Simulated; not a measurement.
Problem. The actinium ion Ac+, configuration [Rn] 7s2 (the NIST ground configuration). Calculated with a radial shooting solver on a logarithmic mesh with Libxc functionals: scalar-relativistic Kohn-Sham, PBE, spin-unpolarised, spherical densities, finite nucleus; Fermi nuclear charge, rms radius 5.6697 fm. Some entries of the table are withheld. Estimate them.

orbital,occ.,eigenvalue (eV),<1/r> (bohr^-1)
1s,2,(1),115.7
2s,2,-19760.83,27.25
2p,6,-16605.89,23.16
3s,2,-4933.453,(2)
3p,6,-4049.356,8.909
3d,10,(3),8.297
4s,2,-1231.175,4.380
4p,6,-941.8382,3.884
4d,10,-636.4902,3.507
4f,14,(4),3.154
5s,2,-269.6227,1.942
5p,6,-182.3172,(5)
5d,10,-87.3035,1.372
6s,2,-47.6122,0.8202
6p,6,-27.0345,0.6574
7s,2,-9.2645,0.3188

Solution. 
(1) 1s eigenvalue (eV): -106996.7
(2) 3s <1/r> (bohr^-1): 10.07
(3) 3d eigenvalue (eV): -3240.404
(4) 4f eigenvalue (eV): -307.9905
(5) 5p <1/r> (bohr^-1): 1.679

Time and hardware: the run behind this took 0.15 s on one thread (processor not recorded).
